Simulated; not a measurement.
`O[BH][GeH2][CH2]O` + H₂ → `O[CH2][GeH3]` + `BO`  (hydrogenolysis of a Ge–B bond)

Computed with an electronic-structure code on PBE0-D4/def2-TZVP structures; ΔE is electronic, products minus reactants. CCSD(T)/CBS adds triple-zeta CCSD(T) − MP2 to the extrapolated MP2 energy (def2 sets, frozen cores). This one scheme is used for every species. DFT in def2-TZVPP. B3LYP here is the variant with VWN-RPA as its local correlation; programs differ in this. For Ge outer-core shells are correlated without core-valence functions, which leaves a few kJ/mol of doubt a bond. Scalar relativity is left out up to krypton. Each species was taken in one conformer, which may not be the lowest.

**Question.** Is it downhill or uphill in electronic energy at CCSD(T)/CBS, and by how much? (Estimate.)

**Answer.** The calculation gave: Downhill: ΔE = -30.4 kJ/mol.

**Question.** What do these levels give: PBE-D4, r2SCAN-D4, PBE0-D4, ωB97X-V, B2PLYP, PBE0, B3LYP, SCS-MP2/def2-TZVPP, CCSD/def2-TZVPP, SCS-MP2/def2-QZVPP, MP2/CBS(def2), CCSD/CBS(def2)? (Best estimate.)

**Answer.** The calculation gave: PBE-D4 -21.2, r2SCAN-D4 -27.1, PBE0-D4 -29.2, ωB97X-V -35.6, B2PLYP -38.8, PBE0 -33.7, B3LYP -41.3, SCS-MP2/def2-TZVPP -38.3, CCSD/def2-TZVPP -38.7, SCS-MP2/def2-QZVPP -37.6, MP2/CBS(def2) -29.0, CCSD/CBS(def2) -35.9 kJ/mol.

Largest T1 diagnostic among the species: 0.014.

In def2-TZVPP, CCSD(T) changes the Hartree–Fock value by +32.9 kJ/mol (the triples alone add +5.6 kJ/mol) and MP2 changes it by +34.3 kJ/mol. From PBE to PBE0 (25 % exact exchange), in def2-TZVPP and without D4, ΔE moves by −7.6 kJ/mol.

Wall times of runs on species here (2 to 12 atoms): PBE0-D4/def2-TZVPP single point (4 runs), 0.05 to 3.6 s each on 2 to 4 threads; wB97X-V/def2-TZVPP single point (4 runs), 0.15 to 8.5 s each on 2 to 4 threads; PBE0-D4/def2-TZVP vibrational analysis (3 runs), 0.15 to 52 s each on 2 threads; MP2/def2-QZVPP single point (2 runs), 9.5 to 31 s each on 2 to 4 threads. They ran on AMD EPYC 9R45 or Intel Xeon Platinum 8259CL (where recorded). Some hosts were shared with other jobs. The program was a development build.
